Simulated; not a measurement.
Q: The mean radii <r> (bohr) of the occupied orbitals of an atom or ion are listed with their occupations. Calculated with a radial shooting solver on a logarithmic mesh with Libxc functionals: scalar-relativistic Kohn-Sham, PBE, spin-polarised, spherical densities, finite nucleus; Fermi nuclear charge, rms radius of each element as measured or else 0.836 A^(1/3) + 0.57 fm.

| orbital | occ. | <r> |
|---|---|---|
| 1s down | 1 | 0.01240 |
| 1s up | 1 | 0.01240 |
| 2s up | 1 | 0.05197 |
| 2s down | 1 | 0.05197 |
| 2p up | 3 | 0.04933 |
| 2p down | 3 | 0.04933 |
| 3s up | 1 | 0.1341 |
| 3s down | 1 | 0.1340 |
| 3p up | 3 | 0.1396 |
| 3p down | 3 | 0.1396 |
| 3d up | 5 | 0.1273 |
| 3d down | 5 | 0.1273 |
| 4s up | 1 | 0.2848 |
| 4s down | 1 | 0.2849 |
| 4p up | 3 | 0.3073 |
| 4p down | 3 | 0.3074 |
| 4d up | 5 | 0.3140 |
| 4d down | 5 | 0.3141 |
| 4f up | 7 | 0.2983 |
| 4f down | 6 | 0.2985 |

Name the element and its charge. Open shells, if any, are filled with parallel spins first.

A: Z = 98, californium, charge +39: Cf39+ in [Kr] 4d10 4f13. The 1s radius gives Z: for a bare nucleus <r> = (2 gamma + 1)/(2Z) with gamma = sqrt(1 - (Z/c)^2), 0.01223 bohr for Z = 98, and screening makes it slightly larger (0.01240 here). The occupations add up to 59, and the charge is Z minus that.

Run time: the calculation behind this took 0.23 s of wall time on one thread (processor not recorded).
